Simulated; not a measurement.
`CO[SiH2]CO` and `CO[SiH2][SiH2]Cl` differ in one atom or group.

PBE0-D4/def2-TZVP geometries, multiplicity 1. Each molecule was computed in one conformer, which needn't be the lowest.

```json
{"property": "size of the dipole moment (PBE/def2-TZVPP) / D", "`CO[SiH2]CO`": "1.99"}
{"property": "HOMO–LUMO gap (PBE0/def2-TZVPP) / eV", "`CO[SiH2]CO`": "7.75"}
{"property": "LUMO energy (B3LYP/def2-TZVPP) / eV", "`CO[SiH2]CO`": "0.02"}
{"property": "HOMO energy (ωB97M-V/def2-TZVPP) / eV", "`CO[SiH2]CO`": "-9.82"}
{"property": "HOMO–LUMO gap (B3LYP/def2-TZVPP) / eV", "`CO[SiH2]CO`": "7.27"}
{"property": "LUMO energy (PBE/def2-TZVPP) / eV", "`CO[SiH2]CO`": "-0.63"}
```

Problem. Give the same properties after the change, and the shifts. (Estimate.)

Solution. The calculation gave: 
```tsv
property	`CO[SiH2][SiH2]Cl`	shift
size of the dipole moment (PBE/def2-TZVPP) / D	2.11	0.12
HOMO–LUMO gap (PBE0/def2-TZVPP) / eV	7.25	-0.50
LUMO energy (B3LYP/def2-TZVPP) / eV	-0.95	-0.97
HOMO energy (ωB97M-V/def2-TZVPP) / eV	-10.09	-0.27
HOMO–LUMO gap (B3LYP/def2-TZVPP) / eV	6.89	-0.38
LUMO energy (PBE/def2-TZVPP) / eV	-1.67	-1.04
```

With PBE0 the HOMO falls by 0.57 eV and the LUMO falls by 1.06 eV, so the gap narrows by about 0.49 eV. PBE moves the HOMO by -0.88 eV and ωB97M-V by -0.27 eV. The zero-point energy changes by -61.1 kJ/mol with -3 modes. Dipoles are sizes alone; their direction can turn.

Positive LUMOs are unbound, so they and the gaps depend on the basis.

B3LYP here is the variant with VWN-RPA as its local correlation; programs differ in this.

Wall times of runs on species here (12 to 13 atoms): PBE0-D4/def2-TZVPP single point (2 runs), 2.7 to 4.3 s each; B97M-V/def2-TZVPP single point (2 runs), 9 to 13 s each; wB97M-V/def2-TZVPP single point (2 runs), 11 to 15 s each; PBE0-D4/def2-TZVP relaxation (2 runs), 31 to 37 s each; PBE0-D4/def2-TZVP vibrational analysis (2 runs), 2.6 to 3.2 min each. They ran on 4 threads of Arm Neoverse V1 or Arm Neoverse V2. The hosts were shared, and the program was a development build.
